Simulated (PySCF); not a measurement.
From one molecule to another.

First species: C6H11FO.
InChI=1S/C6H11FO/c7-6-3-1-2-4-8-5-6/h6H,1-5H2/t6-/m1/s1

Second species: C7H9P.
SMILES: `CC1=CP=C(C)C=C1`

Levels: PBE0/def2-SVPD for HOMO energy, LUMO energy, HOMO–LUMO gap and static isotropic polarisability; TDDFT PBE0/def2-SVPD for lowest singlet excitation; TDA PBE0/def2-SVPD for lowest triplet excitation (Tamm–Dancoff). Geometries: GFN2-xTB. All species are isolated and taken at one optimised geometry, non-relativistic unless stated; the electronic structure was computed with PySCF and density fitting.

**Question.** Which of the two has the higher HOMO–LUMO gap, and by how much?

**Answer.** The first: 8.06 eV against 5.48 eV, a difference of 2.58 eV.

**Question.** Which of the two has the higher T1 energy, and by how much?

**Answer.** The first: 6.83 eV against 3.17 eV, a difference of 3.66 eV.

**Question.** Which has the higher static isotropic polarisability?

**Answer.** The second: 107.0 au against 73.9 au, a difference of 33.1 au.

**Question.** Which has the higher LUMO energy?

**Answer.** The first: 0.65 eV against -1.30 eV, a difference of 1.95 eV.

**Question.** Which has the higher S1 energy?

**Answer.** The first: 6.97 eV against 4.63 eV, a difference of 2.34 eV.

**Question.** Which has the higher HOMO energy?

**Answer.** The second: -6.78 eV against -7.41 eV, a difference of 0.63 eV.

On the first: The vertical singlet–triplet gap S1 − T1 is 0.14 eV (TDDFT singlet less Tamm–Dancoff triplet; S1: HOMO→LUMO, weight 0.94; T1: HOMO→LUMO, weight 0.91). The polarisability is 10.95 Å³ as a volume (1 au = 0.148185 Å³), or 1.15 au for each of the 64 electrons.

On the second: The principal polarisabilities are 68.0, 113.6 and 139.5 au; their mean is the isotropic value. In wavenumbers S1 is 37300 cm⁻¹ (1 eV = 8065.54 cm⁻¹).

One conformer stands for the species.

Time and hardware: of two timed runs behind this (TDDFT PBE0/def2-SVPD; inputs of 17 to 19 atoms), the shorter took 56 s of wall time and the longer 1.8 min, on one thread of Arm Neoverse V2 (where recorded). Some hosts were shared, so the times are rough.
